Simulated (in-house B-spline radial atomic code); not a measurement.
# Am²⁵⁺: [Xe] 4f14 5d2

Method: Dirac-Kohn-Sham OLYP, spherical fractional occupations, Fermi nucleus of rms radius 5.9048 fm. Calculated with a radial B-spline atomic code at the basis-set limit.

Z_r = [3n² - l(l+1)]/(2<r>); Z_e = n√(-2ε); the last column is Slater's effective charge. Values are occupation-weighted means over j. An effective charge above Z reflects the relativistic contraction of the inner shells.

```json
{"shell": "1s", "electrons": "2", "ε (eV)": "-125710", "<r> (bohr)": "0.01302", "Z_r": "115.20", "Z_e": "96.12", "Slater": "94.70"}
{"shell": "2s", "electrons": "2", "ε (eV)": "-24299", "<r> (bohr)": "0.05379", "Z_r": "111.54", "Z_e": "84.52", "Slater": "90.85"}
{"shell": "2p", "electrons": "6", "ε (eV)": "-20514", "<r> (bohr)": "0.05042", "Z_r": "99.17", "Z_e": "77.66", "Slater": "90.85"}
{"shell": "3s", "electrons": "2", "ε (eV)": "-6666.4", "<r> (bohr)": "0.1401", "Z_r": "96.34", "Z_e": "66.41", "Slater": "83.75"}
{"shell": "3p", "electrons": "6", "ε (eV)": "-5603.5", "<r> (bohr)": "0.144", "Z_r": "86.81", "Z_e": "60.88", "Slater": "83.75"}
{"shell": "3d", "electrons": "10", "ε (eV)": "-4547.7", "<r> (bohr)": "0.1327", "Z_r": "79.15", "Z_e": "54.85", "Slater": "73.85"}
{"shell": "4s", "electrons": "2", "ε (eV)": "-2181.2", "<r> (bohr)": "0.3025", "Z_r": "79.33", "Z_e": "50.65", "Slater": "67.25"}
{"shell": "4p", "electrons": "6", "ε (eV)": "-1826.3", "<r> (bohr)": "0.3242", "Z_r": "70.94", "Z_e": "46.34", "Slater": "67.25"}
{"shell": "4d", "electrons": "10", "ε (eV)": "-1433.9", "<r> (bohr)": "0.3371", "Z_r": "62.30", "Z_e": "41.06", "Slater": "55.85"}
{"shell": "4f", "electrons": "14", "ε (eV)": "-1052.7", "<r> (bohr)": "0.3275", "Z_r": "54.97", "Z_e": "35.19", "Slater": "44.45"}
{"shell": "5s", "electrons": "2", "ε (eV)": "-927.33", "<r> (bohr)": "0.598", "Z_r": "62.71", "Z_e": "41.28", "Slater": "37.35"}
{"shell": "5p", "electrons": "6", "ε (eV)": "-802.71", "<r> (bohr)": "0.6511", "Z_r": "56.06", "Z_e": "38.41", "Slater": "37.35"}
{"shell": "5d", "electrons": "2", "ε (eV)": "-657.56", "<r> (bohr)": "0.7146", "Z_r": "48.28", "Z_e": "34.76", "Slater": "26.65"}
```

The least bound orbital is 5d5/2 at -651.8 eV, and it is also the most diffuse (<r> = 0.7211 bohr).

Spin-orbit splittings of the orbital energies (j = l + 1/2 above j = l - 1/2 when positive): 2p 4494 eV, 3p 1046 eV, 3d 208.9 eV, 4p 280.6 eV, 4d 51.58 eV, 4f 14.08 eV, 5p 81.19 eV, 5d 14.42 eV.

For the 1s electron the small component carries 13.7 % of the norm, the zero-frequency Breit interaction raises the level by 572.5 eV, self-energy by 399.7 eV, and vacuum polarisation lowers it by 104.5 eV.

Timing: the calculation behind this needed 1.6 s of wall time on one thread (processor not recorded).
